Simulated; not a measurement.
Relaxation of a periodic cell of 21 atoms, B9H2SN9 (surface hBN monolayer, adsorbate H2S), to a largest force component of 0.03 eV/Å in at most 60 steps.

Level of theory: DFT LDA, scalar-relativistic, plane waves, PAW. Settings: cutoff 420 eV, k mesh 2x2x1, fermi-dirac smearing 0.02 eV, no spin polarisation.

```xyz
21
Lattice="7.5300 0.0000 0.0000 -3.7650 6.5212 0.0000 0.0000 0.0000 13.0000" Properties=species:S:1:pos:R:3
B 0.000 0.000 1.000
N 1.255 0.725 1.000
B -1.255 2.174 1.000
N 0.000 2.898 1.000
B -2.510 4.347 1.000
N -1.255 5.072 1.000
B 2.510 0.000 1.000
N 3.765 0.725 1.000
B 1.255 2.174 1.000
N 2.510 2.898 1.000
B 0.000 4.347 1.000
N 1.255 5.072 1.000
B 5.020 0.000 1.000
N 6.275 0.725 1.000
B 3.765 2.174 1.000
N 5.020 2.898 1.000
B 2.510 4.347 1.000
N 3.765 5.072 1.000
S 0.728 6.289 2.850
H -0.349 5.520 3.050
H 1.575 5.273 3.050
```

Where does it end, and by what steps?

The run converged. The force dipped under the threshold on the way, but the program's further checks kept it going. Limits of this set-up: slab without dipole correction, no dispersion correction for a molecule that may bind weakly. After 23 steps the energy has fallen by 3.418 eV; S19 moved furthest, 1.76 Å. Parted: B13–S19.

```tsv
step	energy less start (eV)	largest force component (eV/Å)	accepted
0	0.0000	6.945	yes
1	-1.8816	3.593	yes
2	-2.5211	1.380	yes
3	-2.9009	0.921	yes
4	-3.1328	0.659	yes
5	-3.2952	0.378	yes
6	-3.3720	0.306	yes
7	-3.3961	0.144	yes
8	-3.3998	0.029	yes
9	-3.3998	0.029	yes
10	-3.4005	0.099	yes
11	-3.4012	0.074	yes
12	-3.4028	0.124	yes
13	-3.4038	0.123	yes
14	-3.4054	0.086	yes
15	-3.4078	0.229	yes
16	-3.4093	0.231	yes
17	-3.4118	0.197	yes
18	-3.4144	0.010	yes
19	-3.4144	0.010	yes
20	-3.4165	0.029	yes
21	-3.4173	0.067	yes
22	-3.4176	0.012	yes
23	-3.4176	0.012	yes
```

```xyz
21
Lattice="7.5300 0.0000 0.0000 -3.7650 6.5212 0.0000 0.0000 0.0000 13.0000" Properties=species:S:1:pos:R:3
B 0.095 0.051 0.888
N 1.350 0.775 0.887
B -1.160 2.225 0.887
N 0.095 2.949 0.884
B -2.417 4.396 0.887
N -1.161 5.123 0.894
B 2.605 0.054 0.884
N 3.860 0.776 0.872
B 1.350 2.225 0.886
N 2.605 2.949 0.884
B 0.095 4.396 0.886
N 1.350 5.123 0.893
B 5.114 0.054 0.884
N 6.370 0.775 0.887
B 3.860 2.224 0.882
N 5.115 2.949 0.885
B 2.606 4.396 0.887
N 3.860 5.123 0.889
S 0.081 5.513 4.296
H -0.877 5.328 3.352
H 1.045 5.327 3.357
```

Run time: 2.9 min on 1 thread of Arm Neoverse V1, with other jobs on the host, peak memory 0.67 GiB.
